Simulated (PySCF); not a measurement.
**Spinor energies of Bh⁹⁷⁺ (bohrium, charge +97)**

Start: [Ne]. Calculated with PySCF 2.14 in an uncontracted even-tempered set (16 s from 27 bohr⁻², ratio 2.6; 14 p from 35 bohr⁻², ratio 2.6; 6 d from 36 bohr⁻², ratio 2.8; 3 f from 710 bohr⁻², ratio 2.8): generalised Hartree-Fock with the X2C-1e Hamiltonian and a Gaussian nucleus; spin-orbit coupling (SO) screened by Boettger's factors.

| spinor shell | electrons | ε, screened SO (eV) | weight of nominal j (screened SO) | rms radius, screened SO (bohr) |
| --- | --- | --- | --- | --- |
| 1s1/2 | 2 | -181393.3 | 1.000 | 0.0118 |
| 2s1/2 | 2 | -44735.6 | 1.000 | 0.0477 |
| 2p1/2 | 2 | -43860.4 | 1.000 | 0.0392 |

Where does 2p3/2 lie, and what is the 2p spin-orbit splitting (screened SO)?

At -35260.0 eV, 8600.4 eV above 2p1/2.

```tsv
quantity	screened SO
E (hartree)	-26183.62432
M_J	0
⟨J²⟩	0.000
⟨L²⟩	0.212
⟨S²⟩	0.212
```

Breit and QED terms are absent; they matter most for the inner s and p1/2 levels.

Densities and radii are taken from the X2C orbitals without a picture-change correction, which distorts them close to the nucleus.
